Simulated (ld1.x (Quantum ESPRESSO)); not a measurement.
## PBE ultrasoft dataset for Ho (Z = 67), scalar-relativistic all-electron reference.

- Element: Ho (Z = 67)
- Generator: ld1.x (Quantum ESPRESSO) 7.5
- Type: ultrasoft
- Functional: PBE
- Relativity: scalar-relativistic
- Frozen core: [Xe]
- Valence charge: 13
- Reference configuration: 4f11 5d0 6s2 6p0
- Partial waves: 6s (bound): rcut 2.45, rcutus 3.20 bohr; 6s channel at 0.6 Ry: rcut 2.45, rcutus 3.20 bohr; 6p (bound, empty): rcut 2.90, rcutus 3.35 bohr; 6p channel at 1.55 Ry: rcut 2.90, rcutus 3.35 bohr; 5d (bound, empty): rcut 2.30, rcutus 2.95 bohr; 5d channel at 1.55 Ry: rcut 2.30, rcutus 2.95 bohr; 4f (bound): rcut 0.45, rcutus 0.60 bohr; 4f channel at 0.1 Ry: rcut 0.45, rcutus 0.60 bohr
- Local potential: all-electron potential smoothed inside 1.55 bohr (lloc = -1)
- Core correction: none
- Augmentation charge: PSQ, radius 0.35 bohr

All-electron outer shells of the reference configuration (PBE, scalar-relativistic, ld1.x):

| shell | level (eV) | outermost node (bohr) | outermost maximum (bohr) |
| --- | --- | --- | --- |
| 5s | -50.38 | 0.61 | 1.14 |
| 5p | -25.87 | 0.66 | 1.29 |
| 6s | -3.79 | 1.55 | 3.43 |
| 4f | -3.14 | – | 0.53 |
| 6p | -1.15 | 1.90 | 4.75 |
| 5d | -1.04 | 0.75 | 2.11 |

(1) Does the generator finish with these settings?

Answers

(1) No. ld1.x (Quantum ESPRESSO) 7.5 stopped with "find_q: too many iterations": no Bessel wave vectors were found that match the logarithmic derivative at the chosen radius.

The calculation behind this lasted 0.17 s of wall time on one thread (processor not recorded).
